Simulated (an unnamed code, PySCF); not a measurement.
# Worked example: transport gap, exciton binding and injection barriers

s-indacene (C12H8), SMILES C1=Cc2cc3c(cc2=C1)C=CC=3.

Coordinates come from a PBE-D3(BJ)/def2-SVP optimisation.

Gas-phase, vertical values: ionisation energy 7.21 eV and electron affinity 1.72 eV from ΔSCF with PBE/def2-SVPD (unnamed code); S1 1.11 eV and T1 0.92 eV from TDA-PBE/def2-SVP (PySCF). Assume, for the exercise, a film of permittivity 3.5, a cavity radius of 5.0 Å and electrodes of work function 4.7 eV (anode) and 3.6 eV (cathode), with aligned vacuum levels.

### Question
Work out the fundamental gap and exciton binding energy in the gas phase, the levels in the film by Born's model, the injection barriers and the thermal weight of S1 against T1 at 298 K.

### Answer

Fundamental gap IE − EA = 5.49 eV; exciton binding = gap − S1 = 4.38 eV.
Born polarisation P = (14.3996 eV Å / 2r)(1 − 1/ε) = 1.03 eV. Film: IE = 6.18 eV, EA = 2.75 eV, transport gap 3.43 eV; with S1 unchanged the binding falls to 2.32 eV.
Hole barrier IE − Φ(anode) = 1.48 eV; electron barrier Φ(cathode) − EA = 0.85 eV (a negative value means no barrier, and the level would pin).
ΔE(ST) = S1 − T1 = 0.19 eV, and the triplet has three sublevels, so the ratio S1/T1 is (1/3) exp(−ΔE/kT) = 0.00020 with kT = 0.02569 eV: at thermal equilibrium between the two, nearly all of the population sits in the triplet. Whether it returns to the singlet in practice also depends on rates, which these energies don't give. All inputs carry the errors of their functional, and relaxed states would shift them.
